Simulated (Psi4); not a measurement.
Intended: H₄Cl₄Ga₂N₂, singlet, geometry from GFN2-xTB (such geometries of metal compounds can be far from the true shape), Psi4 with CAM-B3LYP/STO-3G.

Psi4 was given this input:
```
memory 2 GB

molecule mol {
0 1
Ga    1.43920067   -0.03095582   -0.00387373
Ga   -1.43919469    0.03098171    0.00553196
N     0.03113864    1.44933802   -0.01478942
H     0.04139656    2.05141753   -0.84034859
H     0.03353109    1.54198082    0.10730342
Cl    2.38756863   -0.02236163    1.84162503
Cl    2.35814627   -0.07985367   -1.86329403
N    -0.03108137   -1.44908992    0.03068180
H    -0.04721975   -2.07664370   -0.77558659
H    -0.04109637   -2.04099934    0.86360946
Cl   -2.37423959    0.08010331    1.85718512
Cl   -2.37151971    0.02191963   -1.84783897
}

set {
  basis sto-3g
  reference rks
}

energy('cam-b3lyp')
print_variables()
```

Output, abridged:

```
   => Loading Basis Set <=

    Name: STO-3G
    Role: ORBITAL
    Keyword: BASIS

         ---------------------------------------------------------
                                   SCF
               by Justin Turney, Rob Parrish, Andy Simmonett
                          and Daniel G. A. Smith
                              RKS Reference
         ---------------------------------------------------------

  ==> Geometry <==

    Molecular point group: c1
    Full point group: C1

    Geometry (in Angstrom), charge = 0, multiplicity = 1:

       Center              X                  Y                   Z               Mass
    ------------   -----------------  -----------------  -----------------  -----------------
         GA           1.439245322448    -0.029245437663    -0.001471420805    68.925573500000
         GA          -1.439150037552     0.032692092337     0.007934269195    68.925573500000
         N            0.031183292448     1.451048402337    -0.012387110805    14.003074004430
         H            0.041441212448     2.053127912337    -0.837946280805     1.007825032230
         H            0.033575742448     1.543691202337     0.109705729195     1.007825032230
         CL           2.387613282448    -0.020651247663     1.844027339195    34.968852682000
         CL           2.358190922448    -0.078143287663    -1.860891720805    34.968852682000
         N           -0.031036717552    -1.447379537663     0.033084109195    14.003074004430
         H           -0.047175097552    -2.074933317663    -0.773184280805     1.007825032230
         H           -0.041051717552    -2.039288957663     0.866011769195     1.007825032230
         CL          -2.374194937552     0.081813692337     1.859587429195    34.968852682000
         CL          -2.371475057552     0.023630012337    -1.845436660805    34.968852682000

  Running in c1 symmetry.

  Rotational constants: A =      0.03031  B =      0.01469  C =      0.01084 [cm^-1]
  Rotational constants: A =    908.52139  B =    440.33681  C =    324.83800 [MHz]
  Nuclear repulsion = 1693.215310786667033

  Charge       = 0
  Multiplicity = 1
  Electrons    = 148
  Nalpha       = 74
  Nbeta        = 74

  ==> Algorithm <==

  SCF Algorithm Type is DF.
  DIIS enabled.
  MOM disabled.
  Fractional occupation disabled.
  Guess Type is SAD.
  Energy threshold   = 1.00e-06
  Density threshold  = 1.00e-06
  Integral threshold = 1.00e-12

  ==> Primary Basis <==

  Basis Set: STO-3G
    Blend: STO-3G
[...]
   @DF-RKS iter   7: -5723.35432529477475   -2.00463e-03   4.64161e-04 DIIS/ADIIS
   @DF-RKS iter   8: -5723.35577540447048   -1.45011e-03   1.45629e-04 DIIS/ADIIS
   @DF-RKS iter   9: -5723.35591801785085   -1.42613e-04   5.51790e-05 DIIS
   @DF-RKS iter  10: -5723.35593537255227   -1.73547e-05   8.16277e-06 DIIS
   @DF-RKS iter  11: -5723.35593897522176   -3.60267e-06   1.74224e-06 DIIS
   @DF-RKS iter  12: -5723.35593907910697   -1.03885e-07   5.14409e-07 DIIS
  Energy and wave function converged.

  ==> Post-Iterations <==

   Electrons on quadrature grid:
      Ntotal   =  148.0000199232 ; deviation = 1.992e-05

    Orbital Energies [Eh]
    ---------------------

    Doubly Occupied:

[...]
    Virtual:

[...]
    Final Occupation by Irrep:
              A
    DOCC [    74 ]
    NA   [    74 ]
    NB   [    74 ]

  @DF-RKS Final Energy: -5723.35593907910697

   => Energetics <=

    Nuclear Repulsion Energy =           1693.2153107866670325
    One-Electron Energy =              -11342.6936815983663109
    Two-Electron Energy =                4141.6983723829534938
    DFT Exchange-Correlation Energy =    -215.5759406503612752
    Empirical Dispersion Energy =           0.0000000000000000
    VV10 Nonlocal Energy =                  0.0000000000000000
    Total Energy =                      -5723.3559390791069745

Computation Completed

Properties will be evaluated at   0.000000,   0.000000,   0.000000 [a0]

Properties computed using the SCF density matrix

 Multipole Moments:

 ------------------------------------------------------------------------------------
     Multipole            Electronic (a.u.)      Nuclear  (a.u.)        Total (a.u.)
 ------------------------------------------------------------------------------------

 L = 1.  Multiply by 2.5417464519 to convert [e a0] to [Debye]
 Dipole X            :         -0.0063358           -0.0131306           -0.0194665
 Dipole Y            :         -0.3096324           -0.5137011           -0.8233335
 Dipole Z            :          0.1016584           -0.6355474           -0.5338890
 Magnitude           :                                                    0.9814757

 ------------------------------------------------------------------------------------

  Variable Map:
  ----------------------------------------------------------------------------
[...]
  Array Variable Map:
  ----------------------------------------------------------------------------
[...]
[...]
```

### Question
Diagnose this run.

### Answer
Atom 5 was placed far too close to atom 3. The run ends without an error, but with the wrong result: -5723.35594 Eh against -5736.04082 Eh for the correct input (12.68 Eh). Signs: nuclear repulsion 1693.22 Eh in place of 1668.30 Eh. Mend: move it back to a bonding distance.
```diff
 0 1
-Ga    1.43920067   -0.03095582   -0.00387373
-Ga   -1.43919469    0.03098171    0.00553196
-N     0.03113864    1.44933802   -0.01478942
-H     0.04139656    2.05141753   -0.84034859
-H     0.03353109    1.54198082    0.10730342
-Cl    2.38756863   -0.02236163    1.84162503
-Cl    2.35814627   -0.07985367   -1.86329403
-N    -0.03108137   -1.44908992    0.03068180
-H    -0.04721975   -2.07664370   -0.77558659
-H    -0.04109637   -2.04099934    0.86360946
-Cl   -2.37423959    0.08010331    1.85718512
-Cl   -2.37151971    0.02191963   -1.84783897
+Ga    1.439201   -0.030956   -0.003874
+Ga   -1.439195    0.030982    0.005532
+N     0.031139    1.449338   -0.014789
+H     0.041397    2.051418   -0.840349
+H     0.047088    2.066957    0.799163
+Cl    2.387569   -0.022362    1.841625
+Cl    2.358146   -0.079854   -1.863294
+N    -0.031081   -1.449090    0.030682
+H    -0.047220   -2.076644   -0.775587
+H    -0.041096   -2.040999    0.863609
+Cl   -2.374240    0.080103    1.857185
+Cl   -2.371520    0.021920   -1.847839
 }
```
